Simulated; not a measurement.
Species: Tb+. Configuration: [Xe] 4f10 (not the ground configuration).

All-electron calculation, Dirac Kohn-Sham, AM05, spin-unpolarised, spherical densities, finite nucleus; open shells are shared between the two j in proportion to 2j + 1; Fermi nuclear charge, rms radius 5.06 fm. Program: a radial shooting solver on a logarithmic mesh with Libxc functionals.

Energy parts (Ry):
| part | energy |
|---|---|
| total | -23420.4221 |
| kinetic | 25603.8677 |
| electron-nucleus | -57664.8835 |
| Hartree | 9140.4092 |
| exchange-correlation | -499.8156 |

Orbitals (lengths in bohr, moments of r in powers of bohr; <r^-3> diverges for s and p1/2):
| orbital | occ. | eigenvalue (Ry) | <r^-3> | <r^4> |
|---|---|---|---|---|
| 1s1/2 | 2 | -3803.603 | - | 1.066e-06 |
| 2s1/2 | 2 | -630.2880 | - | 0.0001679 |
| 2p1/2 | 2 | -599.1594 | - | 0.0001035 |
| 2p3/2 | 4 | -544.3606 | 10430 | 0.0001371 |
| 3s1/2 | 2 | -139.7118 | - | 0.006488 |
| 3p1/2 | 2 | -126.1501 | - | 0.005874 |
| 3p3/2 | 4 | -114.8388 | 2227 | 0.007250 |
| 3d3/2 | 4 | -91.41211 | 375.9 | 0.005202 |
| 3d5/2 | 6 | -88.94139 | 332.8 | 0.005552 |
| 4s1/2 | 2 | -27.60494 | - | 0.1607 |
| 4p1/2 | 2 | -22.29361 | - | 0.1826 |
| 4p3/2 | 4 | -19.77064 | 497.1 | 0.2262 |
| 4d3/2 | 4 | -11.01543 | 71.08 | 0.3260 |
| 4d5/2 | 6 | -10.56064 | 61.94 | 0.3498 |
| 4f5/2 | 4.28571 | -0.29435 | 7.871 | 14.43 |
| 4f7/2 | 5.71429 | -0.24098 | 7.432 | 24.79 |
| 5s1/2 | 2 | -3.61156 | - | 6.281 |
| 5p1/2 | 2 | -2.21328 | - | 11.47 |
| 5p3/2 | 4 | -1.90691 | 58.89 | 15.40 |
| 5d3/2 | 0 | -0.35677 | 2.158 | 361.1 |
| 5d5/2 | 0 | -0.34368 | 1.781 | 413.3 |
| 6s1/2 | 0 | -0.52844 | - | 516.8 |

The highest occupied level is 4f7/2 at -3.279 eV. The configuration is held as typed, so some empty levels lie below it. Summed over all electrons, <r^2> = 47.25 bohr^2, which gives a Langevin (diamagnetic) susceptibility term of -37.4 x 10^-6 cm^3/mol. The density falls to 0.001 e/bohr^3 at r = 3.79 bohr.

Time and hardware: the run behind this needed 0.19 s of wall time on one thread (processor not recorded).
